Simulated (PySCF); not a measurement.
Working out the ionisation energy of Rh

Rh [Kr] 4d8 5s1 (4F) → Rh⁺ [Kr] 4d8 (3F). Calculation: PySCF 2.14, in ANO-RCC-VTZP (7s6p4d2f1g, 68 functions); scalar relativity by spin-free X2C-1e. Frozen: [Ar] 3d10. Energies in hartree (1 hartree = 27.21139 eV):

```
            part    Rh (lower)   Rh⁺ (upper)
             UHF  -4781.043816  -4780.810785
CCSD correlation     -0.544293     -0.508527
             (T)     -0.017331     -0.013720
```

Task: What does Hartree-Fock give?

Result: (-4780.810785) − (-4781.043816) = 0.233031 hartree = 6.341 eV.

Task: What do CCSD and CCSD(T) give?

Result: The CCSD correlation energies differ by 0.035766 hartree = 0.973 eV and the triples by 0.003611 hartree = 0.098 eV, so CCSD gives 7.314 eV and CCSD(T) 7.412 eV.

Measured between the centres of the two terms (NIST): 7.479 eV, so CCSD(T) (valence and next inner shell) is off by -0.067 eV.

What remains against the reference includes basis incompleteness, the frozen core and higher excitations.
